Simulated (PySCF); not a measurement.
**Yb(Cp)3 at several levels of theory**

Computed with PySCF 2.14.0 (density fitting, no spin-orbit coupling) at the geometry relaxed with r2SCAN:

```xyz
31
Yb(Cp)3 (singlet in the valence; each metal's 4f electrons, 13 of them, lie in its core potential, out of spins and levels)
Yb    0.0000    0.0000    0.0000
C     2.4236   -1.2209    0.0000
C     2.3808   -0.3906   -1.1467
C     2.3655    0.9647   -0.7079
C     2.3655    0.9647    0.7079
C     2.3808   -0.3906    1.1467
H     2.4564   -2.3098    0.0000
H     2.4155   -0.7277   -2.1854
H     2.3706    1.8436   -1.3539
H     2.3706    1.8436    1.3539
H     2.4155   -0.7277    2.1854
C    -0.1545    2.7093    0.0000
C    -0.8521    2.2572   -1.1467
C    -2.0182    1.5663   -0.7079
C    -2.0182    1.5663    0.7079
C    -0.8521    2.2572    1.1467
H     0.7721    3.2822    0.0000
H    -0.5775    2.4558   -2.1854
H    -2.7818    1.1312   -1.3539
H    -2.7818    1.1312    1.3539
H    -0.5775    2.4558    2.1854
C    -2.2691   -1.4885    0.0000
C    -1.5287   -1.8665   -1.1467
C    -0.3473   -2.5310   -0.7079
C    -0.3473   -2.5310    0.7079
C    -1.5287   -1.8665    1.1467
H    -3.2285   -0.9724    0.0000
H    -1.8380   -1.7280   -2.1854
H     0.4113   -2.9747   -1.3539
H     0.4113   -2.9747    1.3539
H    -1.8380   -1.7280    2.1854
```

```tsv
level	basis	state	HOMO (eV)	gap (eV)	charge on Yb1 (e)	population of f-type functions on Yb1 (polarisation alone where 4f lies in the core)	dipole about the centre of mass (D)	largest force component (eV/Å)
r2SCAN	Yb lcecp-1-SVP with ECP59, C def2-SVP, H def2-SVP	singlet	-4.86	2.88	0.63	0.03	0.00	0.02
wB97X	the same	singlet	-7.68	8.14	0.58	0.04	0.00	0.31
BP86	the same	singlet	-4.75	2.54	0.32	0.03	0.00	0.25
TPSSh	the same	singlet	-5.01	3.44	0.57	0.03	0.00	0.07
```

In the lcecp rows the 4f levels are missing from HOMO and gap, and the state counts the valence alone.

Charges are Mulliken's, which hang on the basis. The relaxation used the grid (50, 194), these runs (75, 302) or, all-electron (x2c bases, spin-free X2C Hamiltonian), (99, 590).

**Question.** What does M06-L with Yb lcecp-1-SVP with ECP59, C def2-SVP, H def2-SVP give here?

**Answer.** state singlet, HOMO (eV) -4.89, gap (eV) 3.06, charge on Yb1 (e) 0.85, population of f-type functions on Yb1 (polarisation alone where 4f lies in the core) 0.03, dipole about the centre of mass (D) 0.01, largest force component (eV/Å) 0.23. Time: 58 s on 8 threads of Arm Neoverse V1, with other jobs on the host, from an already converged density.

In the first row's basis the gap widens with exact exchange: 2.5 to 3.1 eV for BP86, r2SCAN, M06-L (none); 3.4 eV for TPSSh (a fixed share); 8.1 eV for wB97X (rising or full at long range).

No frequency check is given that shows the relaxed geometry to be a minimum. An lcecp potential fixes the number of 4f electrons, so in runs with it no electron can move into or out of that shell.
